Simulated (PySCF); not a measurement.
AlF2Br, SMILES [F][Al]([F])[Br]. Heavy atoms are numbered as in [Al:1]([F:2])([F:3])[Br:4].

Geometry: B3LYP-D3(BJ)/def2-SVP.

The numbers are results of ωB97X/def2-TZVPD in PySCF, not measurements.

Mulliken values depend strongly on the basis, most of all with diffuse functions as here. Atomic charges (e), one atom of each kind:

| atom | Mulliken | IAO | meta-Löwdin |
|---|---|---|---|
| Al1 | 0.81 | 1.41 | ___ |
| F2 | -0.29 | -0.57 | ___ |
| Br4 | -0.22 | -0.27 | ___ |

**Question.** Some entries are withheld; supply them. (Estimate from the structure and the level; the computed values follow.)

**Answer.** 
- Al1, meta-Löwdin: 1.36
- F2, meta-Löwdin: -0.54
- Br4, meta-Löwdin: -0.27
